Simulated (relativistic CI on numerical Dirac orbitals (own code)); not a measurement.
**Energy levels of Sg70+**

These numbers are calculated, not measured: Dirac-Coulomb-Breit CI, KLI orbitals optimised for each configuration, QED by a radiative potential, unscaled Slater integrals (own radial code, finite nucleus).

Configurations in the expansion (outside the closed core [Ar] 3d10): 4s²4p⁶, 4s²4p⁵4d, 4s²4p⁵4f, 4s4p⁶4d, 4s4p⁶4f, 4s²4p⁵5s, 4p⁶4d4f, 4p⁶4d², 4p⁵4d³, 4p⁵4d²4f, 4p⁵4d²5s, 4p⁶4f², 4p⁵4d4f², 4p⁵4f³, 4p⁵4f²5s. Double excitations out of closed p, d and f shells are left out; levels of such configurations are missing from the list, as are those of other unlisted configurations, and high levels can miss mixing partners.

```
No.  Configuration  Term  J   E (eV)    %  Next component (%)       jj configuration (%)
  1         4s²4p⁶    ¹S  0     0.00  100                                   closed (100)
  2       4s²4p⁵4d   ³P°  0   267.51  100                            4p3/2^3 4d3/2 (100)
  3       4s²4p⁵4d   ³P°  1   277.89   62              35 ³D°         4p3/2^3 4d3/2 (99)
  4       4s²4p⁵4d   ³F°  3   280.03   54              38 ¹F°        4p3/2^3 4d3/2 (100)
  5       4s²4p⁵4d   ³D°  2   282.66   53              19 ³F°        4p3/2^3 4d3/2 (100)
  6       4s²4p⁵4d   ³F°  4   399.53  100                            4p3/2^3 4d5/2 (100)
  7       4s²4p⁵4d   ¹D°  2   403.85   47              42 ³P°        4p3/2^3 4d5/2 (100)
  8       4s²4p⁵4d   ³D°  3   412.61   70              28 ¹F°        4p3/2^3 4d5/2 (100)
  9       4s²4p⁵4d   ¹P°  1   442.27   58              23 ³P°         4p3/2^3 4d5/2 (98)
 10       4s²4p⁵4f    ³D  1   722.20  100                            4p3/2^3 4f5/2 (100)
 11       4s²4p⁵4f    ³G  4   731.21   54               42 ¹G        4p3/2^3 4f5/2 (100)
 12       4s²4p⁵4f    ³D  2   732.23   55               42 ³F         4p3/2^3 4f5/2 (96)
 13       4s²4p⁵4f    ³F  3   737.00   51               23 ³G        4p3/2^3 4f5/2 (100)
 14       4s²4p⁵4f    ³G  5   767.01  100                            4p3/2^3 4f7/2 (100)
 15       4s²4p⁵4f    ¹F  3   772.46   44               41 ³D        4p3/2^3 4f7/2 (100)
 16       4s²4p⁵4f    ³F  4   778.45   71               25 ¹G        4p3/2^3 4f7/2 (100)
 17       4s²4p⁵4f    ¹D  2   779.07   63               24 ³D         4p3/2^3 4f7/2 (96)
 18       4s²4p⁵4d   ³F°  2   946.89   74              21 ¹D°  4p1/2 4p3/2^4 4d3/2 (100)
 19       4s²4p⁵4d   ³D°  1   978.50   47              39 ¹P°  4p1/2 4p3/2^4 4d3/2 (100)
 20       4s²4p⁵4d   ³P°  2  1073.99   47              36 ³D°  4p1/2 4p3/2^4 4d5/2 (100)
 21       4s²4p⁵4d   ³F°  3  1078.21   44              34 ¹F°  4p1/2 4p3/2^4 4d5/2 (100)
 22        4s4p⁶4d    ³D  1  1170.31  100                                 4s 4d3/2 (100)
 23        4s4p⁶4d    ³D  2  1176.31   67               33 ¹D              4s 4d3/2 (99)
 24        4s4p⁶4d    ³D  3  1293.44   98       1 4s²4p⁵4f ³F              4s 4d5/2 (98)
 25        4s4p⁶4d    ¹D  2  1307.40   67               33 ³D              4s 4d5/2 (99)
 26       4s²4p⁵4f    ³G  3  1400.36   73               19 ¹F  4p1/2 4p3/2^4 4f5/2 (100)
 27       4s²4p⁵4f    ³F  2  1412.14   44               34 ¹D   4p1/2 4p3/2^4 4f5/2 (99)
 28       4s²4p⁵4f    ³D  3  1442.49   53               30 ³F   4p1/2 4p3/2^4 4f7/2 (99)
 29       4s²4p⁵4f    ³G  4  1443.25   41               34 ¹G  4p1/2 4p3/2^4 4f7/2 (100)
 30        4s4p⁶4f   ³F°  2  1622.67  100                                 4s 4f5/2 (100)
```

Energies count from the lowest computed level; ° marks odd parity. Filled j subshells are mostly left out of the jj labels.

The mean weight of the leading LS term, summed over parents, in these 30 levels is 68 %, and that of the leading jj configuration (from the same eigenvectors) 99 %, so jj coupling describes them better and the LS labels are nominal.

At this charge energies of transitions that change n are usually good to better than 1 %, and those within a shell (Δn = 0) to a few per cent.

LS names give the leading component of a level, which can be under half, so a name can repeat, a term be missing and a line seem to break the LS rules.

Timing: the run behind this took 0.91 s (wall time) on one thread of Intel Xeon 6975P-C (Granite Rapids). The host was shared with other jobs.
